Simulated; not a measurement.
Basis sets compared for fac-[Mn(CN)3(NH3)3]+ (C₃H₉MnN₆⁺). Charge 1, multiplicity 4. Geometry PBE-D4/def2-SVP. The program on 4 threads of Intel Xeon 6975P-C on a shared host; times are rough, and most runs start from earlier orbitals.

```xyz
19

Mn   -0.302   -0.179    0.166
C    -2.135    0.111   -0.285
N    -3.216    0.395   -0.672
N     1.728   -0.544    0.724
H     2.483   -0.053    0.222
H     1.919   -1.556    0.636
H     1.846   -0.330    1.728
C    -0.601   -2.065    0.168
N    -0.649   -3.244    0.089
N    -0.033    1.940    0.191
H     0.845    2.339   -0.176
H    -0.122    2.267    1.168
H    -0.807    2.394   -0.320
C    -0.750   -0.110    2.021
N    -0.904    0.027    3.185
N     0.145   -0.307   -1.920
H     0.292   -1.298   -2.175
H     0.947    0.221   -2.294
H    -0.686   -0.008   -2.457
```

At PBE0-D4/def2-SVP, PBE0-D4/def2-TZVP the charge 1 quartet is spin-contaminated (final ⟨S²⟩ up to 3.88, 3.75 for a pure state).

```json
{"level": "PBE-D4/def2-SVP", "functions": "202", "energy (Eh)": "-1597.7998", "HOMO (eV)": "-11.69", "LUMO (eV)": "-9.71", "wall time": "3.9 s"}
{"level": "PBE0-D4/def2-SVP", "functions": "202", "energy (Eh)": "-1597.7791", "HOMO (eV)": "-13.07", "LUMO (eV)": "-8.30", "wall time": "5.5 s"}
```

(1) Estimate the rows for PBE-D4/def2-TZVP (with forces), PBE0-D4/def2-TZVP (with forces).

## Answers

(1) 
```csv
level,functions,energy (Eh),HOMO (eV),LUMO (eV),wall time
PBE-D4/def2-TZVP (with forces),378,-1598.4703,-11.84,-9.84,8 s
PBE0-D4/def2-TZVP (with forces),378,-1598.4425,-13.12,-8.37,21 s
```
